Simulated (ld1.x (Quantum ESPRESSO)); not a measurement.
## Transferability test, TM potential for Sm (Z = 62)

Sm, norm-conserving Troullier–Martins (Kleinman–Bylander form), made with ld1.x (Quantum ESPRESSO) 7.5 (PBE, scalar-relativistic). Core [Kr] 4d10, reference 4f6 5s2 5p6 5d0 6s0 6p0 (charge +2). Waves: 5p (bound): rc 2.55 bohr; 5d (bound, empty): rc 2.85 bohr; 4f (bound): rc 1.30 bohr; 5s (bound): rc 2.50 bohr. Local part: the s channel. Core correction: a·sin(br)/r model core inside 1.10 bohr.

Energies are relative to the spin-unpolarised reference configuration 4f6 5s2 5p6 5d0 6s0 6p0; without spin polarisation the order of configurations can differ from experiment. Not all tests gave a result: 4 of 7 tests not solved or not reliable. Left out of the table: 4f6 5s2 5p6 5d0 6s2 6p0 (pseudo-atom not self-consistent, printed error -2114 eV); 4f6 5s2 5p6 5d0 6s0 6p2 (pseudo-atom not self-consistent, printed error -2132 eV); 4f6 5s2 5p6 5d1 6s0 6p0 (pseudo-atom not self-consistent, printed error -2073 eV); 4f5 5s2 5p6 5d1 6s2 6p0 (pseudo-atom not self-consistent, printed error -2115 eV).

| valence configuration | charge | ΔE all-electron (eV) | error AE − PS (meV) |
| --- | --- | --- | --- |
| 4f6 5s2 5p6 5d0 6s1 6p0 | +1 | -11.089 | +1922 |
| 4f5 5s2 5p6 5d0 6s0 6p0 | +3 | 23.842 | -129 |
| 4f5 5s2 5p6 5d1 6s1 6p0 | +1 | -7.631 | +2669 |

Levels in the configuration 4f6 5s2 5p6 5d0 6s1 6p0:

```
level  all-electron (eV)  pseudo (eV)
   4f             -8.565       -7.164
   5s            -49.428      -48.191
   5p            -29.375      -28.268
   6s             -8.419       -9.739
```

These tests converged, but a pseudo level misses the all-electron one widely, so the file describes the atom poorly there or has found another state: 4f5 5s2 5p6 5d0 6s0 6p0: empty 6s by 5.0 eV; 4f5 5s2 5p6 5d1 6s1 6p0: 6s by 2.0 eV.

Timing: the run behind this took 10 s (wall time) on one thread (processor not recorded).
